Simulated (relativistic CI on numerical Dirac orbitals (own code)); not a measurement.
## Level scheme of Bh LXXVI

Computed by Dirac-Coulomb-Breit CI, orbitals from a KLI potential per configuration, model QED (radiative potential, 1s self-energy scaled to tabulated hydrogen-like ionisation energies), unscaled Slater integrals (own radial code, finite nucleus).

CI space (outside the closed core [Ar] 3d10): 4s2.4p2, 4s2.4p.4d, 4s.4p3, 4s2.4d2, 4s2.4p.4f, 4p4, 4s.4p2.4d, 4s2.4f2, 4s.4p2.4f, 4p2.4d2, 4s2.4d.4f, 4s.4p.4d2, 4p3.4d, 4p2.4f2, 4s.4p.4d.4f, 4p3.4f, 4s.4p.4f2, 4s2.4d.5s, 4s2.4p.5s, 4p2.4d.4f, 4s2.4f.5s, 4s2.4p.5p, 4s.4p.4d.5s, 4p3.5s, 4s2.4p.5d, 4s.4p2.5s, 4s.4p.4f.5s, 4s2.4p.5f, 4s2.4p.5g, 4p2.4d.5s, 4s.4p2.5p, 4s2.5s2, 4p2.4f.5s, 4s.4p2.5d, 4s2.4p.6s, 4s.4p2.5f. Levels of other configurations are missing.

The lowest level is 4s2.4p2 3P_0, with 67 % of that term; Hund's rules for 4s2.4p2 give 3P with J = 0, in agreement.

| No. | Configuration | Term | J | E (Ry) | % | Next component (%) | jj configuration (%) |
| --- | --- | --- | --- | --- | --- | --- | --- |
| 1 | 4s2.4p2 | 3P | 0 | 0.000 | 67 | 32 1S | 4p1/2^2 (100) |
| 2 | 4s2.4p2 | 3P | 1 | 53.029 | 100 |  | 4p1/2 4p3/2 (100) |
| 3 | 4s2.4p2 | 1D | 2 | 53.525 | 66 | 34 3P | 4p1/2 4p3/2 (100) |
| 4 | 4s.4p3 | 3P° | 2 | 67.403 | 49 | 24 5S° | 4s 4p3/2 (99) |
| 5 | 4s.4p3 | 1P° | 1 | 69.164 | 30 | 28 3D° | 4s 4p3/2 (94) |
| 6 | 4s2.4p.4d | 3F° | 2 | 73.235 | 75 | 20 1D° | 4p1/2 4d3/2 (100) |
| 7 | 4s2.4p.4d | 3D° | 1 | 75.797 | 48 | 30 1P° | 4p1/2 4d3/2 (94) |
| 8 | 4s2.4p.4d | 3P° | 2 | 84.525 | 47 | 35 3D° | 4p1/2 4d5/2 (99) |
| 9 | 4s2.4p.4d | 3F° | 3 | 84.685 | 47 | 30 1F° | 4p1/2 4d5/2 (100) |
| 10 | 4s.4p2.4d | 3D | 1 | 87.804 | 48 | 34 5F | 4s 4p1/2^2 4d3/2 (100) |
| 11 | 4s.4p2.4d | 3D | 2 | 88.338 | 30 | 16 3F | 4s 4p1/2^2 4d3/2 (99) |
| 12 | 4s.4p2.4d | 3D | 3 | 98.765 | 38 | 17 5D | 4s 4p1/2^2 4d5/2 (98) |
| 13 | 4s.4p2.4d | 3D | 2 | 99.795 | 26 | 25 3F | 4s 4p1/2^2 4d5/2 (99) |
| 14 | 4s2.4p.4f | 3G | 3 | 105.867 | 73 | 19 1F | 4p1/2 4f5/2 (100) |
| 15 | 4s2.4p.4f | 3F | 2 | 106.433 | 29 | 23 4s2.4p2 3P | 4p1/2 4f5/2 (65) |
| 16 | 4s2.4p2 | 3P | 2 | 107.288 | 43 | 23 1D | 4p3/2^2 (65) |
| 17 | 4s2.4p2 | 1S | 0 | 108.127 | 67 | 32 3P | 4p3/2^2 (99) |
| 18 | 4s2.4p.4f | 3D | 3 | 109.568 | 53 | 30 3F | 4p1/2 4f7/2 (99) |
| 19 | 4s2.4p.4f | 3G | 4 | 109.615 | 42 | 32 1G | 4p1/2 4f7/2 (100) |
| 20 | 4s.4p3 | 3D° | 2 | 119.700 | 49 | 45 5S° | 4s 4p1/2 4p3/2^2 (96) |
| 21 | 4s.4p3 | 3D° | 3 | 120.439 | 36 | 19 4s.4p2.4f 3F° | 4s 4p1/2^2 4f5/2 (63) |
| 22 | 4s.4p2.4f | 3F° | 2 | 120.499 | 44 | 30 5G° | 4s 4p1/2^2 4f5/2 (95) |
| 23 | 4s.4p3 | 3D° | 3 | 121.221 | 62 | 11 4s.4p2.4f 3F° | 4s 4p1/2 4p3/2^2 (62) |
| 24 | 4s.4p3 | 3P° | 0 | 121.558 | 95 | 5 4s2.4p.4d 3P° | 4s 4p1/2 4p3/2^2 (95) |
| 25 | 4s.4p3 | 3P° | 1 | 122.665 | 40 | 20 3S° | 4s 4p1/2 4p3/2^2 (95) |
| 26 | 4s.4p3 | 1D° | 2 | 122.787 | 69 | 14 3D° | 4s 4p1/2 4p3/2^2 (90) |
| 27 | 4s.4p3 | 3S° | 1 | 122.986 | 34 | 25 3P° | 4s 4p1/2 4p3/2^2 (99) |
| 28 | 4s.4p2.4f | 3F° | 4 | 123.942 | 40 | 17 5D° | 4s 4p1/2^2 4f7/2 (100) |
| 29 | 4s.4p2.4f | 3F° | 3 | 124.447 | 25 | 24 3G° | 4s 4p1/2^2 4f7/2 (99) |
| 30 | 4s2.4p.4d | 3D° | 2 | 128.425 | 48 | 19 1D° | 4p3/2 4d3/2 (90) |
| 31 | 4s2.4p.4d | 3F° | 3 | 128.540 | 50 | 38 1F° | 4p3/2 4d3/2 (98) |
| 32 | 4s2.4p.4d | 3P° | 0 | 128.648 | 94 | 5 4s.4p3 3P° | 4p3/2 4d3/2 (94) |
| 33 | 4s2.4p.4d | 3P° | 1 | 128.662 | 53 | 37 3D° | 4p3/2 4d3/2 (95) |
| 34 | 4s2.4p.4d | 3F° | 4 | 137.004 | 99 |  | 4p3/2 4d5/2 (99) |
| 35 | 4p4 | 3P | 2 | 137.020 | 57 | 28 1D | 4p3/2^2 (85) |
| 36 | 4s2.4p.4d | 1D° | 2 | 137.767 | 44 | 43 3P° | 4p3/2 4d5/2 (99) |
| 37 | 4p4 | 1S | 0 | 138.065 | 52 | 27 3P | 4p3/2^2 (80) |
| 38 | 4s2.4p.4d | 3D° | 3 | 139.162 | 66 | 31 1F° | 4p3/2 4d5/2 (98) |
| 39 | 4s.4p2.4d | 5D | 1 | 139.574 | 49 | 23 5F | 4s 4p1/2 4p3/2 4d3/2 (100) |
| 40 | 4s2.4p.4d | 1P° | 1 | 139.608 | 62 | 26 3P° | 4p3/2 4d5/2 (98) |
| 41 | 4s.4p2.4d | 5D | 0 | 139.629 | 74 | 15 3P | 4s 4p1/2 4p3/2 4d3/2 (88) |
| 42 | 4s.4p2.4d | 5F | 2 | 139.677 | 42 | 22 3F | 4s 4p1/2 4p3/2 4d3/2 (93) |
| 43 | 4s.4p2.4d | 5F | 3 | 140.021 | 40 | 36 3F | 4s 4p1/2 4p3/2 4d3/2 (99) |
| 44 | 4s.4p2.4d | 3G | 4 | 141.126 | 33 | 27 3F | 4s 4p1/2 4p3/2 4d3/2 (98) |
| 45 | 4s.4p2.4d | 3F | 2 | 142.041 | 61 | 13 3P | 4s 4p1/2 4p3/2 4d3/2 (95) |
| 46 | 4s.4p2.4d | 1F | 3 | 142.418 | 26 | 23 3D | 4s 4p1/2 4p3/2 4d3/2 (99) |
| 47 | 4s.4p2.4d | 3D | 1 | 142.548 | 24 | 18 3P | 4s 4p1/2 4p3/2 4d3/2 (99) |
| 48 | 4s.4p2.4d | 3D | 2 | 142.759 | 31 | 21 3P | 4s 4p1/2 4p3/2 4d3/2 (95) |
| 49 | 4s.4p2.4d | 3D | 1 | 142.844 | 36 | 22 5P | 4s 4p1/2 4p3/2 4d3/2 (99) |
| 50 | 4s.4p2.4d | 3G | 3 | 142.851 | 26 | 25 3F | 4s 4p1/2 4p3/2 4d3/2 (98) |
| 51 | 4s.4p2.4d | 3D | 1 | 144.545 | 37 | 26 1P | 4s 4p1/2 4p3/2 4d3/2 (98) |
| 52 | 4s.4p2.4d | 3F | 2 | 144.709 | 30 | 23 1D | 4s 4p1/2 4p3/2 4d3/2 (90) |
| 53 | 4s.4p2.4d | 3P | 0 | 144.856 | 67 | 15 1S | 4s 4p1/2 4p3/2 4d3/2 (82) |
| 54 | 4s.4p2.4d | 5D | 4 | 149.349 | 46 | 34 5F | 4s 4p1/2 4p3/2 4d5/2 (99) |
| 55 | 4s2.4d2 | 3F | 2 | 149.870 | 61 | 24 1D | 4d3/2^2 (88) |
| 56 | 4s.4p2.4d | 3G | 5 | 150.694 | 63 | 36 5F | 4s 4p1/2 4p3/2 4d5/2 (99) |
| 57 | 4s.4p2.4d | 3P | 2 | 150.762 | 35 | 17 5P | 4s 4p1/2 4p3/2 4d5/2 (98) |
| 58 | 4s2.4d2 | 3P | 0 | 151.086 | 57 | 32 1S | 4d3/2^2 (89) |
| 59 | 4s.4p2.4d | 3F | 3 | 151.467 | 40 | 26 5P | 4s 4p1/2 4p3/2 4d5/2 (98) |
| 60 | 4s.4p2.4d | 3D | 3 | 152.012 | 62 | 12 1F | 4s 4p1/2 4p3/2 4d5/2 (98) |
| 61 | 4s.4p2.4d | 3P | 1 | 152.141 | 33 | 31 3D | 4s 4p1/2 4p3/2 4d5/2 (98) |
| 62 | 4s.4p2.4d | 3F | 4 | 152.304 | 39 | 38 1G | 4s 4p1/2 4p3/2 4d5/2 (96) |
| 63 | 4s.4p2.4d | 1D | 2 | 152.464 | 34 | 21 3P | 4s 4p1/2 4p3/2 4d5/2 (96) |
| 64 | 4s.4p2.4d | 3D | 3 | 152.866 | 42 | 27 3F | 4s 4p1/2 4p3/2 4d5/2 (97) |
| 65 | 4s.4p2.4d | 3F | 4 | 153.107 | 60 | 24 3G | 4s 4p1/2 4p3/2 4d5/2 (94) |
| 66 | 4s.4p2.4d | 3D | 1 | 153.227 | 37 | 30 1P | 4s 4p1/2 4p3/2 4d5/2 (96) |
| 67 | 4s.4p2.4d | 3S | 1 | 154.022 | 29 | 24 3P | 4s 4p1/2 4p3/2 4d5/2 (97) |
| 68 | 4s.4p2.4d | 3P | 0 | 154.061 | 52 | 41 1S | 4s 4p1/2 4p3/2 4d5/2 (95) |
| 69 | 4s.4p2.4d | 3D | 2 | 154.191 | 40 | 26 1D | 4s 4p1/2 4p3/2 4d5/2 (95) |
| 70 | 4s.4p2.4d | 1F | 3 | 154.344 | 45 | 31 3F | 4s 4p1/2 4p3/2 4d5/2 (95) |

Energies count from the lowest computed level; ° marks odd parity. Filled j subshells are mostly left out of the jj labels.

The mean weight of the leading LS term, summed over parents, in these 70 levels is 49 %, and that of the leading jj configuration (from the same eigenvectors) 94 %, so jj coupling describes them better and the LS labels are nominal.

At this charge energies of transitions that change n are usually good to better than 1 %, and those within a shell (Δn = 0) to a few per cent.

LS names give the leading component of a level, which can be under half, so a name can repeat, a term be missing and a line seem to break the LS rules.

The calculation behind this took 3.2 s on one thread (processor not recorded).
